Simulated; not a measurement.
Results of a calculation; reference values are marked as such.
Question: Fl, configuration [Rn] 5f14 6d10 7p2 6f2 (a chosen configuration; the ground configuration is not known). Code: a radial shooting solver on a logarithmic mesh with Libxc functionals. Model: Dirac Kohn-Sham, LDA (Slater exchange, VWN5 correlation), spin-unpolarised, spherical densities, point nucleus; open shells fill j = l - 1/2 first. Some entries of the table are withheld. Estimate them.

| orbital | occ. | eigenvalue (eV) | r(max) (bohr) | <r^2> (bohr^2) |
|---|---|---|---|---|
| 1s1/2 | 2 | -202835.7 | 0.004915 | 0.0001295 |
| 2s1/2 | 2 | -41621.01 | (1) | 0.001837 |
| 2p1/2 | 2 | -40308.99 | 0.02137 | 0.001182 |
| 2p3/2 | 4 | -28215.45 | 0.03386 | 0.002336 |
| 3s1/2 | 2 | -11196.19 | (2) | 0.01227 |
| 3p1/2 | 2 | -10622.51 | 0.08739 | 0.01074 |
| 3p3/2 | 4 | -7686.201 | 0.1116 | 0.01676 |
| 3d3/2 | 4 | -6900.696 | 0.08413 | 0.01223 |
| 3d5/2 | 6 | -6415.404 | 0.08993 | 0.01374 |
| 4s1/2 | 2 | -3234.529 | 0.2130 | 0.05528 |
| 4p1/2 | 2 | -2965.833 | 0.2079 | 0.05379 |
| 4p3/2 | 4 | -2124.015 | 0.2520 | 0.07794 |
| 4d3/2 | 4 | -1740.743 | 0.2379 | 0.07369 |
| 4d5/2 | 6 | -1608.909 | 0.2490 | 0.08042 |
| 4f5/2 | 6 | -1106.206 | 0.2027 | 0.06839 |
| 4f7/2 | 8 | -1067.181 | 0.2074 | 0.07132 |
| 5s1/2 | 2 | -865.0392 | 0.4234 | 0.2123 |
| 5p1/2 | 2 | -746.5567 | 0.4278 | 0.2207 |
| 5p3/2 | 4 | -501.3384 | 0.5102 | 0.3159 |
| 5d3/2 | 4 | -339.0899 | 0.5256 | 0.3535 |
| 5d5/2 | 6 | -305.2083 | 0.5483 | 0.3863 |
| 6s1/2 | 2 | -175.2741 | 0.8331 | 0.8631 |
| 6p1/2 | 2 | -132.1673 | 0.8739 | 0.9827 |
| 5f5/2 | 6 | -112.7186 | 0.5844 | 0.5158 |
| 5f7/2 | 8 | -105.3406 | 0.5966 | 0.5407 |
| 6p3/2 | 4 | -78.7421 | 1.067 | 1.516 |
| 6d3/2 | 4 | -31.0801 | 1.253 | 2.435 |
| 6d5/2 | 6 | -26.5757 | 1.327 | 2.784 |
| 7p1/2 | 2 | (3) | 2.108 | 6.574 |
| 7p3/2 | 0 | (4) | 2.714 | 10.99 |
| 6f5/2 | 2 | -0.5862 | 8.809 | 117.8 |
| 6f7/2 | 0 | -0.5823 | 8.857 | 119.0 |

Answer: 
(1) 2s1/2 r(max) (bohr): 0.03311
(2) 3s1/2 r(max) (bohr): 0.09597
(3) 7p1/2 eigenvalue (eV): -16.1534
(4) 7p3/2 eigenvalue (eV): -9.9472

The calculation behind this took 0.26 s on one thread (processor not recorded).
